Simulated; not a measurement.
Task: All-electron calculation, scalar-relativistic Kohn-Sham, LB94 model potential, spin-unpolarised, spherical densities, finite nucleus; Fermi nuclear charge, rms radius of each element as measured or else 0.836 A^(1/3) + 0.57 fm. Program: a radial shooting solver on a logarithmic mesh with Libxc functionals. Response by self-consistent Sternheimer equations with the Hartree and adiabatic LDA kernel, the relativistic mass of each level held fixed and spin-orbit coupling left out. For heavy and open-shell atoms this level of theory can miss by tens of per cent. Rank Ag, Hg, Tl, Zn, No, Hg3+, Eu2+ (NIST ground configurations) by static dipole polarisability, largest first.

Result: No 72.83, Tl 46.24, Ag 31.28, Zn 28.20, Hg 27.73, Eu2+ 9.106, Hg3+ 5.567 bohr^3.

Time and hardware: 7 timed runs behind this took 0.37 to 1.1 s of wall time each (median 0.71 s), on one thread (processor not recorded).
